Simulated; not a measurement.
Single points on InMe3 (C3H9In).

```yaml
crystal:
  periodic: [false, false, false]
  atoms:
    - {symbol: In, position_ang: [-0.000994, -0.000212, -0.006337]}
    - {symbol: C, position_ang: [2.178589, -0.016310, -0.014456]}
    - {symbol: H, position_ang: [2.588001, -1.035857, -0.067190]}
    - {symbol: H, position_ang: [2.558157, 0.467852, 0.900341]}
    - {symbol: H, position_ang: [2.557779, 0.562998, -0.871884]}
    - {symbol: C, position_ang: [-1.075293, 1.896232, -0.003829]}
    - {symbol: H, position_ang: [-1.662735, 1.990061, 0.924342]}
    - {symbol: H, position_ang: [-1.786182, 1.930411, -0.845213]}
    - {symbol: H, position_ang: [-0.397061, 2.759032, -0.077712]}
    - {symbol: C, position_ang: [-1.103813, -1.880081, 0.011341]}
    - {symbol: H, position_ang: [-2.192211, -1.725822, -0.026558]}
    - {symbol: H, position_ang: [-0.860425, -2.446721, 0.925086]}
    - {symbol: H, position_ang: [-0.803811, -2.501605, -0.847931]}
basis:
  gaussian: {orbitals: def2-TZVP, initial_orbitals: start.molden}
hamiltonian: {xc: r2scan, dispersion: d4}
scf: {omitted_lower_state_checks: [starts]}
output: {orbitals: {seedname: orbitals}}
```

The file start.molden holds the orbitals of an earlier run on this structure, at another level or in another basis.

```sh
$ dft run in.yaml --threads 4 --pin off --events-out ev --progress --plain --max-ram 3916MiB
```

Output, abridged:

```
Functional definition: r2SCAN
1324 factors; their error is unknown
mean field evaluation 1: about -8432.4520 eV, gradient 4.8e0 eV
mean field evaluation 2: about -8432.4926 eV, gradient 3.9e-2 eV
mean field evaluation 4: about -8432.4674 eV, gradient 2.9e-4 eV
mean field -8432.46741330 eV, -309.8874617071 hartree, gradient 1.8e-5 eV, S^2 0.000000; 0 other end points of the search recorded, 0 dependent functions left out
reference -8432.46742730 eV, -309.8874622214 hartree; 24, 24 occupied and 173, 173 virtual orbitals, 1324 factors
Total energy: -8432.52039384 eV, -309.8894087061 hartree
Checks for a lower state left out: starts
```

It took 3.9 s on 4 threads of AMD EPYC 7R43 on a shared host.

The first input with `hamiltonian: {xc: {name: PBE-QIDH}}` and without the key `output` (abridged; 4.9 s):

```
Functional definition: PBE-QIDH
mean field -8414.00580315 eV, -309.2090100477 hartree, gradient 3.7e-6 eV, S^2 0.000000
7 core orbitals not correlated: weight in the atoms' cores, before any rotation towards them, 1.000 or more for the frozen orbitals, at most 0.000 for the correlated occupied ones
second order -25.00367482 eV of doubles, -0.00000000 eV of singles
Total energy: -8422.34037554 eV, -309.5152999338 hartree
Checks for a lower state left out: starts
```

The first input with `hamiltonian: {xc: {name: B2PLYP}}` and without the key `output` (abridged; 5.5 s):

```
Functional definition: B2PLYP
mean field -8416.10531896 eV, -309.2861658307 hartree, gradient 1.9e-6 eV, S^2 0.000000
7 core orbitals not correlated: weight in the atoms' cores, before any rotation towards them, 1.000 or more for the frozen orbitals, at most 0.000 for the correlated occupied ones
second order -26.94687956 eV of doubles, -0.00000000 eV of singles
Total energy: -8423.38117641 eV, -309.5535486603 hartree
Checks for a lower state left out: starts
```

As the first input, with `hamiltonian: {xc: {name: r2SCAN0}, dispersion: d4}` (abridged; 4.7 s):

```
Functional definition: r2SCAN0
mean field -8431.28958225 eV, -309.8441772143 hartree, gradient 2.4e-5 eV, S^2 0.000000
Total energy: -8431.35232650 eV, -309.8464830229 hartree
Checks for a lower state left out: starts
```

The first input with `hamiltonian: {xc: hse06, dispersion: d4}` (abridged; 3.3 s):

```
Functional definition: HSE06
mean field -8428.27759578 eV, -309.7334887534 hartree, gradient 1.6e-5 eV, S^2 0.000000
Total energy: -8428.44364773 eV, -309.7395910498 hartree
Checks for a lower state left out: starts
```

First input, but with `hamiltonian: {xc: pbe0, dispersion: d4}` (abridged; 3.1 s):

```
Functional definition: PBE0
mean field -8428.53591260 eV, -309.7429817214 hartree, gradient 1.6e-5 eV, S^2 0.000000
Total energy: -8428.71213955 eV, -309.7494579421 hartree
Checks for a lower state left out: starts
```

First input, but with `hamiltonian: {xc: {name: B97M-V}}` (abridged; 7 s):

```
Functional definition: B97M-V
mean field -8432.69872717 eV, -309.8959623352 hartree, gradient 1.6e-5 eV, S^2 0.000000
Total energy: -8432.69880069 eV, -309.8959650369 hartree
Checks for a lower state left out: starts
```

Geometry: r2SCAN-D4/def2-SVP.

In the def2 sets In takes a core potential; there is no spin–orbit coupling. HSE06 is defined as in plane-wave codes, on full-range PBE exchange. Correlated methods freeze 7 core orbitals; core or outer-core shells of In are correlated, in sets that lack core-valence functions.
